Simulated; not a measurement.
Species: Cu IV. Configuration: [Ar] 3d8 (the NIST ground configuration).

All-electron calculation, Dirac Kohn-Sham, BP86, spin-unpolarised, spherical densities, point nucleus; open shells fill j = l - 1/2 first. Program: a radial shooting solver on a logarithmic mesh with Libxc functionals.

Energy parts (eV):
total: -44977.584
kinetic: 45761.808
electron-nucleus: -107218.819
Hartree: 18296.491
exchange-correlation: -1817.064

Orbitals (lengths in bohr, moments of r in powers of bohr; <r^-3> diverges for s and p1/2; r(max) is where P^2 peaks; r(90%) holds 90 % of the orbital's charge):
| orbital | occ. | eigenvalue (eV) | <r> | r(90%) | <r^-3> | r(max) |
|---|---|---|---|---|---|---|
| 1s1/2 | 2 | -8898.271 | 0.05212 | 0.0931 | - | 0.03410 |
| 2s1/2 | 2 | -1109.671 | 0.2350 | 0.364 | - | 0.1967 |
| 2p1/2 | 2 | -977.8400 | 0.2041 | 0.335 | - | 0.1563 |
| 2p3/2 | 4 | -957.3400 | 0.2075 | 0.339 | 685.1 | 0.1591 |
| 3s1/2 | 2 | -160.6477 | 0.7053 | 1.06 | - | 0.6117 |
| 3p1/2 | 2 | -119.5785 | 0.7300 | 1.12 | - | 0.6114 |
| 3p3/2 | 4 | -116.9220 | 0.7399 | 1.14 | 89.44 | 0.6193 |
| 3d3/2 | 4 | -49.1444 | 0.8525 | 1.45 | 9.231 | 0.5859 |
| 3d5/2 | 4 | -48.8150 | 0.8570 | 1.45 | 9.022 | 0.5885 |
| 4s1/2 | 0 | -34.1566 | 2.051 | 3.00 | - | 1.807 |
| 4p1/2 | 0 | -25.7596 | 2.374 | 3.51 | - | 2.059 |
| 4p3/2 | 0 | -25.4982 | 2.398 | 3.55 | 8.877 | 2.081 |

The highest occupied level is 3d5/2 at -48.815 eV. Summed over all electrons, <r^2> = 12.86 bohr^2, which gives a Langevin (diamagnetic) susceptibility term of -10.2 x 10^-6 cm^3/mol. For comparison, the ionisation energy in NIST's Atomic Spectra Database is 57.38 eV (semi-empirical). In exact Kohn-Sham theory the highest level is minus the ionisation energy, but local and semilocal functionals leave it too shallow, through self-interaction and a potential that decays too fast; potentials with the right tail come closer. The density falls to 0.001 e/bohr^3 at r = 2.64 bohr.

Beside tabulated values, note that spin-unpolarised runs miss the spin-polarisation part of the exchange energy of open shells.

Time and hardware: the run behind this took 0.15 s of wall time on one thread (processor not recorded).
